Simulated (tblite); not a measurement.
Parent: `[F:1][CH2:2][CH2:3][CH:4]([SiH3:5])[SiH3:6]` with F1–C2–C3–C4 75°, C2–C3–C4–Si5 -57°, C3H11FSi2.

The geometries are computed with GFN2-xTB (gas phase). One conformer each, not checked by frequencies here.

```json
{"coordinate of the parent": "F1–C2", "value": "1.376 Å"}
{"coordinate of the parent": "C2–C3", "value": "1.521 Å"}
{"coordinate of the parent": "C3–C4", "value": "1.529 Å"}
{"coordinate of the parent": "C4–Si5", "value": "1.913 Å"}
{"coordinate of the parent": "C4–Si6", "value": "1.906 Å"}
{"coordinate of the parent": "F1–C2–C3", "value": "110.7°"}
{"coordinate of the parent": "C2–C3–C4", "value": "113.8°"}
{"coordinate of the parent": "C3–C4–Si5", "value": "113.0°"}
{"coordinate of the parent": "C3–C4–Si6", "value": "109.8°"}
{"coordinate of the parent": "Si5–C4–Si6", "value": "112.4°"}
```

Q: How does the shared frame change in `[N:1]#[C:2][C:3]([SiH3:4])([SiH3:5])[CH2:6][CH2:7][F:8]` with C2–C3–C6–C7 63°, C3–C6–C7–F8 73°, C4H10FNSi2? Atoms pair as F1 = F8, C2 = C7, C3 = C6, C4 = C3, Si5 = Si5, Si6 = Si4 (parent first).

A: 
```
    parent    relative  value in the relative  change
     F1–C2       F8–C7                1.377 Å  +0.001
     C2–C3       C7–C6                1.521 Å   0.000
     C3–C4       C6–C3                1.535 Å  +0.006
    C4–Si5      C3–Si5                1.933 Å  +0.020
    C4–Si6      C3–Si4                1.924 Å  +0.018
  F1–C2–C3    F8–C7–C6                 110.1°    -0.6
  C2–C3–C4    C7–C6–C3                 113.2°    -0.6
 C3–C4–Si5   C6–C3–Si5                 112.6°    -0.4
 C3–C4–Si6   C6–C3–Si4                 109.6°    -0.2
Si5–C4–Si6  Si5–C3–Si4                 111.5°    -0.9
```

Of the parent's bonds, C4–Si5 changes most (+0.020 Å). Bonds of the relative outside the shared frame: N1≡C2 1.147, C2–C3 1.423 Å. Point group C1 → C1.

Q: How does the shared frame change in `[CH2:1]=[CH:2][C:3]([SiH3:4])([SiH3:5])[CH2:6][CH2:7][F:8]` with C1–C2–C3–Si4 91°, C2–C3–C6–C7 66°, C3–C6–C7–F8 75°, C5H13FSi2? Atoms pair as F1 = F8, C2 = C7, C3 = C6, C4 = C3, Si5 = Si5, Si6 = Si4 (parent first).

A: 
```tsv
parent	relative	value in the relative	change
F1–C2	F8–C7	1.377 Å	+0.001
C2–C3	C7–C6	1.522 Å	+0.001
C3–C4	C6–C3	1.533 Å	+0.004
C4–Si5	C3–Si5	1.920 Å	+0.007
C4–Si6	C3–Si4	1.921 Å	+0.015
F1–C2–C3	F8–C7–C6	110.6°	-0.1
C2–C3–C4	C7–C6–C3	113.2°	-0.6
C3–C4–Si5	C6–C3–Si5	110.6°	-2.4
C3–C4–Si6	C6–C3–Si4	107.9°	-1.9
Si5–C4–Si6	Si5–C3–Si4	110.2°	-2.2
```

Of the parent's bonds, C4–Si6 changes most (+0.015 Å). Bonds of the relative outside the shared frame: C1=C2 1.323, C2–C3 1.491 Å. Point group C1 → C1.

Time and hardware: 3 timed runs behind this (GFN2-xTB geometry optimisation; inputs of 17 to 21 atoms) took 0.74 to 2 s of wall time each, on one thread of Arm Neoverse N1 or Arm Neoverse V2. The hosts were shared with other jobs.
